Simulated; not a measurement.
Reactions of `N[SiH2]F`.

Calculated with an electronic-structure code (gas phase, PBE0-D4/def2-TZVP geometries, no zero-point term in ΔE). CCSD(T)/CBS adds triple-zeta CCSD(T) − MP2 to the extrapolated MP2 energy (def2 sets, frozen cores). This one scheme is used for every species, atoms too. DFT in def2-TZVPP. No spin–orbit coupling; open shells (•) take unrestricted orbitals. Spin–orbit coupling would lower the free atoms: a little for F, Si. Elements past krypton have def2 core potentials. For Se, Sn outer-core shells are correlated without core-valence functions, so the limit isn't a true one: a few kJ/mol of doubt a bond, and 10 to 20 or more in all where bonds break to atoms. Scalar relativity is left out up to krypton. Each species was taken in one conformer, which may not be the lowest.

```
                                                   reaction  CCSD(T)/CBS(def2) (kcal/mol)
`N[SiH2]F` + `O[SiH2][SiH3]` → `N[SiH2]O[SiH2][SiH3]` + H–F                           5.3
      `N[SiH2]F` + `N[SiH](O)F` → `O[SiH](F)N[SiH2]F` + NH₃                          -1.2
                   `N[SiH2]F` + H₂Se → `N[SiH2][SeH]` + H–F                          19.8
          `N[SiH2]F` + `NC[SiH3]` → `F[SiH2]NC[SiH3]` + NH₃                           0.4
       `N[SiH2]F` + `[OH][SnH3]` → `N[SiH2][O][SnH3]` + H–F                             ?
                          `N[SiH2]F` → F• + 4 H• + N• + Si•                         584.7
                                 `N[SiH2]F` → H₂ + `N[Si]F`                          36.8
                                `N[SiH2]F` → H–F + `N[SiH]`                             ?
```

**Question.** Fill in the missing values. (Best estimate.)

**Answer.** The calculation gave: `N[SiH2]F` + `[OH][SnH3]` → `N[SiH2][O][SnH3]` + H–F: +5.3 kcal/mol; `N[SiH2]F` → H–F + `N[SiH]`: +74.1 kcal/mol.

Largest T1 diagnostic: 0.015, for `N[SiH]`.

Wall times of runs on species here (2 to 14 atoms): PBE0-D4/def2-TZVPP single point (16 runs), 0.05 to 3.6 s each on 2 to 4 threads, plus one NVIDIA H100 GPU for 2 of the runs; PBE0-D4/def2-TZVP vibrational analysis (12 runs), 0.15 s to 2 min each on 2 to 4 threads. They ran on various AMD EPYC, Arm Neoverse and Intel Xeon processors (where recorded). Some hosts and some GPUs were shared, and the program was a development build.
